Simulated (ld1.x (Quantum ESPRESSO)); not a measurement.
## Pseudopotential generation for Pb (Z = 82): ultrasoft, PBEsol, scalar-relativistic.

```
Element                 : lead (Pb)
Generator               : ld1.x (Quantum ESPRESSO) 7.5
Type                    : ultrasoft
Functional              : PBEsol
Relativity              : scalar-relativistic
Frozen core             : [Xe] 4f14 5d10
Valence charge          : 4
Reference configuration : 6s2 6p1 (charge +1)
Partial waves           : 6s (bound): rcut 1.95, rcutus 2.25 bohr; 6s channel at -0.8 Ry: rcut 1.95, rcutus 2.25 bohr; 6p (bound): rcut 2.20, rcutus 2.30 bohr; 6p channel at 3.2 Ry: rcut 2.20, rcutus 2.30 bohr
Local potential         : all-electron potential smoothed inside 2.25 bohr (lloc = -1)
Core correction         : a·sin(br)/r model core inside 1.55 bohr
Augmentation charge     : PSQ, radius 1.85 bohr
```

All-electron outer shells of the reference configuration (PBEsol, scalar-relativistic, ld1.x):

```json
{"shell": "6s", "level (eV)": "-19.31", "outermost node (bohr)": "1.01", "outermost maximum (bohr)": "1.95"}
{"shell": "6p", "level (eV)": "-9.88", "outermost node (bohr)": "1.18", "outermost maximum (bohr)": "2.50"}
```

What the tests gave:

* Cutoffs needed: 6 Ry and 10 Ry (the cutoffs (Ry, on a coarse ladder) from which the occupation-weighted sum of valence levels, in a spherical-Bessel basis at the reference potential, stays within 10 and 1 mRy of its value at 400 Ry)
* Ghost test: ghost state, extra bound levels that the all-electron valence spectrum of the same l lacks: d at -6.4 eV; a true bound ghost makes a file unfit for plane-wave use (spherical-Bessel basis up to 400 Ry, 20 bohr box)
* Configuration tests: test run stopped at test 5 of 7 (negative rho)
* Lowest eigenvalue of the overlap operator: 0.33 (s channel)
* Density cutoff estimated by the generator: 81 Ry

Generation and tests took about 1.1 s on one core of a shared server CPU.
